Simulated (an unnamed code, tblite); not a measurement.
Removing and adding an electron: Ag(CO)Br (AgCBrO). The state is a singlet with charge 0. Geometry: PBE0-D4/def2-SVP. The unnamed code, gas phase; energy differences of separate SCF runs; the oxidised species was run as a doublet alone; the reduced species was run as a doublet alone.

```csv
atom,x (Å),y (Å),z (Å)
Ag1,0.116,0.472,0.493
C2,-0.255,-0.885,-0.950
O3,-0.445,-1.653,-1.752
Br4,0.585,2.066,2.210
```

In the def2 sets Ag takes a core potential; there is no spin–orbit coupling. The xTB rows come from tblite. HOMO above LUMO, or a gap near zero within one spin, warns that the state may not be the lowest or that an electron is smeared out.

```csv
level,−HOMO (eV),vertical IE (eV),−LUMO (eV),vertical EA (eV),HOMO–LUMO gap (eV),IE − EA (eV),remarks
GFN1-xTB,10.49,14.47,8.49,4.52,2.01,9.95,–
GFN2-xTB,10.97,14.30,9.08,5.28,1.89,9.02,–
PBE-D4/def2-TZVP,6.25,9.57,3.54,–,2.71,–,gap within one spin near zero (+1 doublet)
PBE-D4/def2-TZVPD,6.29,–,3.58,0.57,2.71,–,HOMO above zero (-1 doublet)
r2SCAN-D4/def2-TZVP,6.48,9.62,3.42,–,3.06,–,–
r2SCAN-D4/def2-TZVPD,6.51,–,3.44,0.62,3.07,–,HOMO above zero (-1 doublet)
PBE0-D4/def2-TZVP,7.27,9.51,2.65,–,4.62,–,–
PBE0-D4/def2-TZVPD,7.30,–,2.68,0.63,4.62,–,HOMO above zero (-1 doublet)
```

   A HOMO above zero means that the electron is unbound at that level or that self-interaction error raises the level; the energy of removing that electron tells which. Raw xTB energy differences between charge states are shifted by several eV; the methods need an empirical correction for them.

Timing (inputs of 4 atoms), wall time on Arm Neoverse V2: r2SCAN-D4/def2-TZVPD single point in the unnamed code (2 runs), 3.1 to 28 s each on 4 threads. Each time covers all that its run computed. The hosts were shared, so the times are rough. The unnamed code was a development build.
